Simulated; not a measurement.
Reactions of C$_{4}$H$_{9}$Cl, SMILES `CC(C)CCl`.

Isolated molecules relaxed with PBE0-D4/def2-TZVP; ΔE leaves out vibrations. CBS: MP2 limit from def2 TZ/QZ plus the TZ coupled-cluster correction, frozen cores. This one scheme is used for every species. DFT in def2-TZVPP. One conformer a species, not always the lowest. Close contacts that the SMILES don't draw, and that count in the energies: Cl···Al 2.56 Å in `[AlH2][SiH]([SiH3])CCl`.

```json
{"reaction": "`CC(C)CCl` + `N[SiH2][SiH2]N` → `CN[SiH2][SiH2]N` + `CCCCl`", "CCSD(T)/CBS(def2) (kcal/mol)": "11.6"}
{"reaction": "`CC(C)CCl` + `O[SiH]([SiH3])Cl` → `CO[SiH]([SiH3])Cl` + `CCCCl`", "CCSD(T)/CBS(def2) (kcal/mol)": "14.2"}
{"reaction": "`CC(C)CCl` + `[AlH2][SiH2][SiH3]` → `[AlH2][SiH]([SiH3])CCl` + `CCC`", "CCSD(T)/CBS(def2) (kcal/mol)": "-7.1"}
{"reaction": "`CC(C)CCl` + `CC(C)(C)O` → `CC(C)COC(C)(C)C` + HCl", "CCSD(T)/CBS(def2) (kcal/mol)": "5.1"}
{"reaction": "`CC(C)CCl` + `N[Si](Cl)(Cl)Cl` → `CC(C)N[Si](Cl)(Cl)Cl` + `CCl`", "CCSD(T)/CBS(def2) (kcal/mol)": "7.2"}
{"reaction": "`CC(C)CCl` + `O[SiH2][SiH3]` → `C[SiH2][SiH2]O` + `CCCCl`", "CCSD(T)/CBS(def2) (kcal/mol)": "?"}
{"reaction": "`CC(C)CCl` + `NB(F)[SiH2]Cl` → `CNB(F)[SiH2]Cl` + `CCCCl`", "CCSD(T)/CBS(def2) (kcal/mol)": "8.5"}
{"reaction": "`CC(C)CCl` + `[CH3][Al]([OH])[F]` → `CC(C)[O][Al]([CH3])[F]` + `CCl`", "CCSD(T)/CBS(def2) (kcal/mol)": "?"}
```

(1) Fill in the missing values. (Best estimate.)

Largest T1 diagnostic: 0.013, for `[AlH2][SiH2][SiH3]`.

## Answers

(1) The program gave: `CC(C)CCl` + `O[SiH2][SiH3]` → `C[SiH2][SiH2]O` + `CCCCl`: -7.5 kcal/mol; `CC(C)CCl` + `[CH3][Al]([OH])[F]` → `CC(C)[O][Al]([CH3])[F]` + `CCl`: +12.0 kcal/mol.

Wall times of runs on species here (2 to 27 atoms): PBE0-D4/def2-TZVPP single point (21 runs), 0.2 to 31 s each on 2 to 4 threads, plus one NVIDIA H100 GPU for 5 of the runs; PBE0-D4/def2-TZVP vibrational analysis (15 runs), 1.5 s to 5 min each on 2 to 4 threads, plus one NVIDIA H100 GPU for one of the runs. They ran on various AMD EPYC, Arm Neoverse and Intel Xeon processors (where recorded). Some hosts and some GPUs were shared with other jobs. The program was a development build.
